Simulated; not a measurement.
`C=C(C)[AsH2]`. Charge 0, multiplicity 1.

```xyz
11

C    -0.339    0.430   -1.561
C    -0.168    0.107   -0.284
C     1.135   -0.356    0.278
As   -1.725    0.261    0.890
H    -1.295    0.765   -1.947
H     0.482    0.367   -2.271
H     1.474    0.310    1.077
H     1.037   -1.351    0.722
H     1.910   -0.395   -0.493
H    -1.532   -1.096    1.562
H    -0.980    0.958    2.026
```

What are the harmonic wavenumbers in cm⁻¹ at PBE0-D4/def2-TZVP (finite differences of forces, unscaled)? (Estimate.)

Computed: 122, 199, 263, 322, 368, 560, 682, 742, 816, 963, 963, 995, 1018, 1064, 1222, 1397, 1437, 1464, 1481, 1701, 2186, 2190, 3036, 3102, 3116, 3134, 3224.

Is this a minimum?

Yes, all 27 modes are real.

Give the ideal-gas thermochemistry at 298.15 K and 1 bar (rigid rotor, harmonic oscillator; point group Cs, symmetry number 1).

Zero-point energy 225.9 kJ/mol; H(298) − E = 244.1 kJ/mol; entropy 324.2 J/(mol·K), of which translation 168.4, rotation 109.3, vibration 46.5; G(298) − E = 147.4 kJ/mol.

And at 400, 500, 600, 800 and 1000 K?


```csv
T (K),H − E (kJ/mol),S (J/mol/K),G − E (kJ/mol)
400,254.8,354.9,112.8
500,267.3,382.8,75.9
600,281.5,408.7,36.4
800,314.1,455.3,-50.1
1000,350.9,496.2,-145.4
```

Rotational constants (cm⁻¹)?

0.2936, 0.097, 0.07548.

Wall-clock times of runs on this molecule (11 atoms): PBE0-D4/def2-TZVP relaxation, 28 s; PBE0-D4/def2-TZVP vibrational analysis, 3.3 min. They ran on 4 threads (processor not recorded). The program was a development build.
